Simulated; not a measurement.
Q: The hassium ion Hs3+, 105 electrons, occupied as [Rn] 5f14 6d4 6f1 (not the ground configuration). Method: scalar-relativistic Kohn-Sham, PBEsol, spin-polarised, spherical densities, finite nucleus; open shells are filled with parallel spins first (spin-orbit coupling, left out, can overturn this in heavy ions); Fermi nuclear charge, rms radius 5.97 fm (estimated from 0.836 A^(1/3) + 0.57 fm); computed with a radial shooting solver on a logarithmic mesh with Libxc functionals. Some entries of the table are withheld. Estimate them.

orbital  occ.  eigenvalue (hartree)  r(max) (bohr)
1s down     1             -6398.292       0.005806
1s up       1             -6398.291       0.005806
2s up       1             -1280.411        0.03684
2s down     1             -1280.406        0.03684
2p up       3             -987.0919        0.03347
2p down     3             -987.0875        0.03347
3s up       1             -340.3741         0.1060
3s down     1             -340.3721         0.1060
3p up       3             -261.6547         0.1133
3p down     3             -261.6527         0.1133
3d up       5             -209.9922        0.09360
3d down     5             -209.9887        0.09360
4s up       1             -95.89506         0.2348
4s down     1             -95.89110         0.2348
4p up       3             -70.37667         0.2598
4p down     3             -70.37304         0.2598
4d up       5             -50.70153         0.2624
4d down     5             -50.69723         0.2624
4f up       7             -31.86723         0.2219
4f down     7             -31.86308         0.2219
5s up       1             -24.73836         0.4705
5s down     1             -24.72886         0.4705
5p up       3             -16.33674         0.5346
5p down     3             -16.32833         0.5346
5d up       5              -9.31168         0.5903
5d down     5              -9.30315         0.5904
6s up       1              -5.15165         0.9533
6s down     1              -5.10881         0.9507
6p up       3              -3.03340            (1)
6p down     3              -2.95014            (2)
5f up       7              -2.87551         0.6697
5f down     7              -2.85495         0.6693
6d up       4              -1.39476            (3)
6d down     0              -1.27307            (4)
6f up       1              -0.46957          3.122

A: 
(1) 6p up r(max) (bohr): 1.160
(2) 6p down r(max) (bohr): 1.151
(3) 6d up r(max) (bohr): 1.527
(4) 6d down r(max) (bohr): 1.506

The calculation behind this took 0.39 s on one thread (processor not recorded).
